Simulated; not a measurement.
Polarisabilities and homonuclear dispersion coefficients (atomic units). All-electron calculation, scalar-relativistic Kohn-Sham, LDA (Slater exchange, VWN5 correlation), spin-polarised, spherical densities, finite nucleus; open shells are filled with parallel spins first (spin-orbit coupling, left out, can overturn this in heavy ions); Fermi nuclear charge, rms radius of each element as measured or else 0.836 A^(1/3) + 0.57 fm. Program: a radial shooting solver on a logarithmic mesh with Libxc functionals. Response by self-consistent Sternheimer equations with the Hartree and adiabatic LDA kernel, the relativistic mass of each level held fixed and spin-orbit coupling left out. For heavy and open-shell atoms this level of theory can miss by tens of per cent. "Uncoupled" leaves out the induced potential. Quadrupole and octupole values are given only where no p, d or f shell is open.

| species | configuration | alpha1 (bohr^3) | alpha1, uncoupled | alpha2 (bohr^5) | alpha3 (bohr^7) | C6 | C8 | recommended alpha1 |
|---|---|---|---|---|---|---|---|---|
| Mo | [Kr] 4d5 5s1 | 71.27 | 124.0 | - | - | 741.4 | - | 87 +/- 6 |
| Ta | [Xe] 4f14 5d3 6s2 | 77.30 | 160.3 | - | - | 967.5 | - | 74 +/- 20 |
| Lu3+ | [Xe] 4f14 | 4.514 | 9.175 | 8.379 | 50.52 | 22.20 | 238.0 | - |
| Po | [Hg] 6p4 | 48.32 | 75.86 | - | - | - | - | 44 +/- 4 |
| Nd | [Xe] 4f4 6s2 | 188.8 | 416.9 | - | - | 3126 | - | 208 +/- 20 |
| Pm3+ | [Xe] 4f4 | 6.663 | 12.27 | - | - | 38.96 | - | - |
| Ni | [Ar] 3d8 4s2 | 43.90 | 79.33 | - | - | 343.7 | - | 49 +/- 3 |

Recommended values: Schwerdtfeger and Nagle, table of static dipole polarisabilities (2023 update), measured or computed.

Run times: 7 timed runs behind this took 0.85 to 4.4 s of wall time each (median 1.7 s), on one thread (processor not recorded).
